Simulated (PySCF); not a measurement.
**$^{15}$N chemical shifts**

[PySCF 2.14: coordinates at the GFN2-xTB level; shieldings: GIAO PBE0/pcSseg-1; one conformer; no solvent; non-relativistic Hamiltonian; one averaged value for each set of equivalent atoms]

Shieldings were converted by a linear fit to measured shifts: $^{15}$N (scatter 6.3 ppm rms vs CH3NO2, solution or neat liquid). A few per cent of atoms miss by over 2 rms, more outside the fitted compound classes.

(1) Give the $^{15}$N shifts of `[H]/N=C\C#N`, `C=C1[SiH2]N(C)C[C@H]1C(N)=O`.

(2) Order these by $^{15}$N shift, lowest first.
A. CO[C@@H]1C[C@@H]1C(N)=O
B. CC(=O)CCN(C)C
C. C=CCO[SiH2]C#N
D. N#C[C@H]([SiH3])CC=O

## Answers

(1) 
```tsv
compound	environment	δ (ppm)
[H]/[N:2]=[CH:3]\[C:4]#[N:5]	N2: imine nitrogen	-2.1
[H]/[N:2]=[CH:3]\[C:4]#[N:5]	N5: nitrile nitrogen	-102.9
[CH2:1]=[C:2]1[SiH2:3][N:4]([CH3:5])[CH2:6][C@H:7]1[C:8]([NH2:9])=[O:10]	N9: amide-type nitrogen	-294.9
[CH2:1]=[C:2]1[SiH2:3][N:4]([CH3:5])[CH2:6][C@H:7]1[C:8]([NH2:9])=[O:10]	N4: nitrogen bonded to 2 C, Si, in a 5-membered ring	-363.9
```

(2) B (-356.7 ppm, amine nitrogen), A (-291.4 ppm, amide-type nitrogen), D (-118.7 ppm, nitrile nitrogen), C (-62.0 ppm, nitrile nitrogen).

Run times: 6 timed runs behind this (PBE0/pcSseg-1 NMR shielding; inputs of 6 to 22 atoms) took 4.3 s to 1.8 min of wall time each (median 40 s), on one thread of various Arm Neoverse and Intel Xeon processors (where recorded). Some hosts were shared with other jobs.
